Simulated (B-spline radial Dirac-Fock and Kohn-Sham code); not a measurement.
Method: configuration-average Dirac-Fock orbitals. Computed with a B-spline atomic structure program.

Q: This computed X-ray form factor belongs to an atom or ion in its tabulated ground configuration. Which?

| sin θ/λ (Å⁻¹) | f₀ |
| --- | --- |
| 0.25 | 66.169 |
| 0.6 | 55.343 |
| 0.7 | 51.687 |
| 1 | 41.365 |
| 1.4 | 30.909 |
| 1.6 | 27.020 |
| 2.5 | 16.581 |
| 3 | 13.961 |
| 5 | 8.022 |

A: Lr³⁴⁺, with 69 electrons in [Xe] 4f14 5d1. f₀ tends to the number of electrons as s goes to zero, which the first rows give only roughly, and the rate of fall reflects the nuclear charge, 103.

Q: This computed X-ray form factor belongs to an atom or ion in its tabulated ground configuration. Which?

```tsv
sin θ/λ (Å⁻¹)	f₀
0.1	3.990
0.15	3.978
0.6	3.669
0.9	3.321
1.1	3.062
1.2	2.932
1.4	2.677
1.6	2.441
3.5	1.395
```

A: Co²³⁺, with 4 electrons in [He] 2s2. f₀ tends to the number of electrons as s goes to zero, which the first rows give only roughly, and the rate of fall reflects the nuclear charge, 27.

Q: This computed X-ray form factor belongs to an atom or ion in its tabulated ground configuration. Which?

| sin θ/λ (Å⁻¹) | f₀ |
| --- | --- |
| 0.1 | 44.366 |
| 0.4 | 36.515 |
| 0.6 | 29.584 |
| 0.9 | 21.676 |
| 1.2 | 17.333 |
| 1.4 | 15.447 |
| 3.5 | 5.176 |
| 4 | 4.588 |
| 5 | 3.629 |

A: Pm¹⁶⁺, with 45 electrons in [Kr] 4d9. f₀ tends to the number of electrons as s goes to zero, which the first rows give only roughly, and the rate of fall reflects the nuclear charge, 61.
